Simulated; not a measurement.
Species: the radon ion Rn2+. Configuration: [Hg] 6p4 (the NIST ground configuration).

Method: scalar-relativistic Kohn-Sham, Slater X-alpha with alpha = 0.772, spin-unpolarised, spherical densities, point nucleus; computed with a radial shooting solver on a logarithmic mesh with Libxc functionals.

Energy parts (eV):
total: -642121.84
kinetic: 736969.43
electron-nucleus: -1609233.18
Hartree: 242707.05
exchange: -12565.14

Orbitals (lengths in bohr, moments of r in powers of bohr):
orbital  occ.  eigenvalue (eV)       <r^4>
1s          2        -98744.19   2.775e-07
2s          2        -18020.83  0.00003918
2p          6        -15288.83  0.00003363
3s          2        -4441.244    0.001393
3p          6        -3668.642    0.001591
3d         10        -2929.465    0.001220
4s          2        -1076.689     0.02935
4p          6        -823.4425     0.03982
4d         10        -545.6373     0.05164
4f         14        -242.4154     0.07006
5s          2        -224.2727      0.6089
5p          6        -149.8385       1.034
5d         10         -67.6002       2.644
6s          2         -41.1775       18.56
6p          4         -25.2526       45.49

The highest occupied level is 6p at -25.253 eV. Summed over all electrons, <r^2> = 54.96 bohr^2, which gives a Langevin (diamagnetic) susceptibility term of -43.5 x 10^-6 cm^3/mol. For comparison, the ionisation energy in NIST's Atomic Spectra Database is 29 eV (semi-empirical). In exact Kohn-Sham theory the highest level is minus the ionisation energy, but local and semilocal functionals leave it too shallow, through self-interaction and a potential that decays too fast; potentials with the right tail come closer.

Beside tabulated values, note that spin-unpolarised runs miss the spin-polarisation part of the exchange energy of open shells, and scalar-relativistic runs lack spin-orbit coupling.

The run behind this took 0.22 s on one thread (processor not recorded).
